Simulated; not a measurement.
Values are calculated unless marked as measured or tabulated.
Valence configurations of Rn IV. Level of theory: scalar-relativistic Kohn-Sham, PBEsol, spin-polarised, spherical densities, point nucleus; open shells are filled with parallel spins first (spin-orbit coupling, left out, can overturn this in heavy ions) (a radial shooting solver on a logarithmic mesh with Libxc functionals). Energies are relative to [Hg] 6p3; eigenvalues in eV for spin up.

| valence | E (eV) | moment (Bohr magnetons) | e(4f) | e(5d) | e(6p) | e(6s) |
|---|---|---|---|---|---|---|
| [Hg] 6p3 | 0.000 | 3 | -248.21 | -77.490 | -35.684 | -51.966 |
| [Xe] 4f14 5d9 6s2 6p4 | 45.272 | 3 | -255.80 | -83.193 | -37.160 | -54.356 |
| [Xe] 4f13 5d10 6s2 6p4 | 224.87 | 3 | -272.17 | -85.361 | -37.409 | -54.751 |
| [Xe] 4f13.5 5d10 6s2 6p3.5 | 109.96 | 3 | -260.12 | -81.408 | -36.556 | -53.367 |
| [Xe] 4f13 5d9.5 6s2 6p4.5 | 249.76 | 3 | -276.02 | -88.240 | -38.124 | -55.924 |
| [Xe] 4f14 5d9.5 6s1 6p4.5 | 39.270 | 3 | -253.81 | -82.015 | -37.173 | -54.242 |
| [Xe] 4f14 5d9.5 6p5.5 | 57.683 | 1 | -255.59 | -83.384 | -37.293 | - |
| [Xe] 4f14 5d9.5 6s2 6p3.5 | 22.302 | 3 | -252.01 | -80.350 | -36.433 | -53.171 |
| [Xe] 4f14 5d10 6s1 6p4 | 16.679 | 3 | -250.03 | -79.181 | -36.442 | -53.056 |

NIST lists [Hg] 6p3 as the ground configuration; this level of theory agrees among the configurations tried. The energies are those of spherical high-spin densities, not of single terms.

Run times: 9 timed runs behind this took 0.4 to 0.44 s of wall time each (median 0.43 s), on one thread of Arm Neoverse N1. The hosts were shared with other jobs, which can slow a run.
